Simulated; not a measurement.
Values are calculated unless marked as measured or tabulated.
Species: At34+. Configuration: [Kr] 4d10 4f5 (the NIST ground configuration). Code: a radial shooting solver on a logarithmic mesh with Libxc functionals. Model: Dirac Kohn-Sham, LB94 model potential, spin-unpolarised, spherical densities, finite nucleus; open shells fill j = l - 1/2 first; Fermi nuclear charge, rms radius 5.5391 fm.

Normalised radial functions P(r) = r R(r) (large component), r in bohr:

r           4p1/2    4d3/2
0.001983   0.0708   0.0005
0.002865   0.1053   0.0012
0.004107   0.1575   0.0027
0.005934   0.2389   0.0065
0.008505   0.3561   0.0155
0.01229    0.5187   0.0375
0.01761    0.7005   0.0866
0.02525    0.8330   0.1910
0.03648    0.7608   0.3953
0.05228    0.3010   0.7106
0.07554   -0.5499   1.0566
0.1083    -1.1848   1.1005
0.1564    -0.6700   0.4065
0.2242     0.9518  -0.9134
0.3214     1.9847  -1.8300
0.4643     1.3650  -1.4692
0.6656     0.3797  -0.5370
0.9616     0.0317  -0.0678

4p1/2: eigenvalue -2042.3 eV, 2 radial nodes at r = 0.0603, 0.184 bohr, <r> = 0.347 bohr, 90 % of the charge inside 0.500 bohr. 4d3/2: eigenvalue -1663.9 eV, 1 radial node at r = 0.177 bohr, <r> = 0.369 bohr, 90 % of the charge inside 0.542 bohr.

Cost: the run behind this needed 0.21 s of wall time on one thread (processor not recorded).
